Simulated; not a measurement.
Reactions of FGeH6NO2Si, SMILES `[OH][GeH2][NH][SiH](O)F`.

Isolated molecules relaxed with PBE0-D4/def2-TZVP; ΔE leaves out vibrations. CBS: MP2 limit from def2 TZ/QZ plus the TZ coupled-cluster correction, frozen cores. This one scheme is used for every species. For Ge, Se outer-core shells are correlated without core-valence functions, which leaves a few kJ/mol of doubt a bond. Scalar relativity is left out up to krypton. Each species was taken in one conformer, which may not be the lowest.

Q: Order these by ΔE at CCSD(T)/CBS, lowest first. (An estimate is asked.)
A. `[OH][GeH2][NH][SiH](O)F` + `[GeH3][SeH]` → `[OH][GeH2][SeH]` + `O[SiH](F)[NH][GeH3]`
B. `[OH][GeH2][NH][SiH](O)F` + `N[SiH](O)Cl` → `[OH][GeH2][NH][SiH](O)Cl` + `N[SiH](O)F`
C. `[OH][GeH2][NH][SiH](O)F` + CH₄ → `C[SiH](O)F` + `[NH2][GeH2][OH]`
D. `[OH][GeH2][NH][SiH](O)F` + `CO[SiH2]C` → `CO[SiH2][SiH](O)F` + `C[NH][GeH2][OH]`
E. `[OH][GeH2][NH][SiH](O)F` + `C[SeH]` → `O[SiH](F)[SeH]` + `C[NH][GeH2][OH]`

A: B (0.00 eV), A (+0.19 eV), E (+0.64 eV), C (+1.04 eV), D (+2.11 eV).

Largest T1 diagnostic: 0.012, for `CO[SiH2][SiH](O)F`.

Wall-clock times of runs on species here: PBE0-D4/def2-TZVP vibrational analysis (11 runs), 1.7 s to 2.4 min each. They ran on 2 to 4 threads of various AMD EPYC, Arm Neoverse and Intel Xeon processors (where recorded), plus one NVIDIA H100 GPU for one of the runs. Some shared hosts and GPUs; development build.
